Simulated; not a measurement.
Results at the PBE0-D4/def2-TZVP geometry: size of the dipole moment (PBE/def2-TZVPP) 3.18 D; HOMO–LUMO gap (PBE0/def2-TZVPP) 6.53 eV; LUMO energy (PBE/def2-TZVPP) -1.52 eV.

Task: Which molecule gave them?
A. `CN1CCCC1=O`
B. `CC(=O)C=C(C)C`
C. `O=C1CCCCC1`
D. `C1=C[C@H]2C=C[C@@H]1C2`

Result: C. The others give `C1=C[C@H]2C=C[C@@H]1C2`: 0.07, 6.16, -1.29; `CN1CCCC1=O`: 3.80, 7.79, -0.18; `CC(=O)C=C(C)C`: 2.86, 5.63, -2.28.

Wall times of runs on species here: PBE0-D4/def2-TZVP vibrational analysis (2 runs), 95 s to 3.4 min each. They ran on one NVIDIA H100 GPU, with 2 threads of AMD EPYC 7R13. Shared hosts and GPUs; development build.
